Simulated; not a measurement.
# Energy profile

The step: CH₃BF₂ ([CH3][B]([F])[F]) + NH₃ → BNH₂F₂ ([NH2][B]([F])[F]) + CH₄; bonds formed: C2–H5; dative contacts that become bonds: B1–N6; bonds broken: B1–C2, H5–N6 (atoms numbered as in the saddle structure below).

B1  (0.698, -0.338, -0.070)
C2  (-1.057, -0.307, -0.649)
F3  (1.453, -0.036, -1.157)
F4  (0.882, -1.558, 0.494)
H5  (-0.452, 0.496, 0.301)
N6  (0.649, 0.814, 0.975)
H7  (-1.412, 0.518, -1.271)
H8  (-1.855, -0.662, 0.008)
H9  (-0.813, -1.130, -1.324)
H10  (1.161, 1.653, 0.747)
H11  (0.747, 0.549, 1.944)
(Å)

Electronic energies by CCSD(T) at an estimated basis limit (MP2 extrapolated from triple and quadruple zeta, plus CCSD(T) − MP2 in triple zeta), on PBE0-D4/def2-TZVP structures; CH₆BF₂N, singlet; no counterpoise correction. Computed with an electronic-structure code (basis: def2-TZVPP and def2-QZVPP); correlated methods freeze the cores. Extrapolation: Hartree–Fock as exp(−7.88 √X), correlation as X^−2.97.

Problem. Give the profile in kJ/mol, counted from the separated reactants. (An estimate is asked for; the value comes from the calculation.)

Solution. Computed:
| point | kJ/mol |
| --- | --- |
| separated: CH₃BF₂ (linked as [CH3][B]([F])[F]; B1, C2, F3, F4, H7, H8, H9; singlet) + NH₃ (H5, N6, H10, H11; singlet) | 0.0 |
| start structure | -63.8 |
| saddle | 135.2 |
| end structure | -106.3 |
| separated: BNH₂F₂ (linked as [NH2][B]([F])[F]; B1, F3, F4, N6, H10, H11; singlet) + CH₄ (C2, H5, H7, H8, H9; singlet) | -102.2 |

The T1 diagnostic stays at or below 0.013. The end structure is not quite a true minimum (one mode of 44i cm⁻¹).

The step is the kind of exchange with an N–H group that builds nitride films in atomic layer and chemical vapour deposition.

For scale, one of the runs: CCSD(T)/def2-TZVPP, 239 basis functions, launched by `dft run in.yaml --threads 4 --pin off --events-out ev --progress --plain --max-ram 9574MiB`. Hardware: 4 CPU threads of an AMD EPYC, shared host. Wall time 4.7 min; peak host memory 5 GiB.
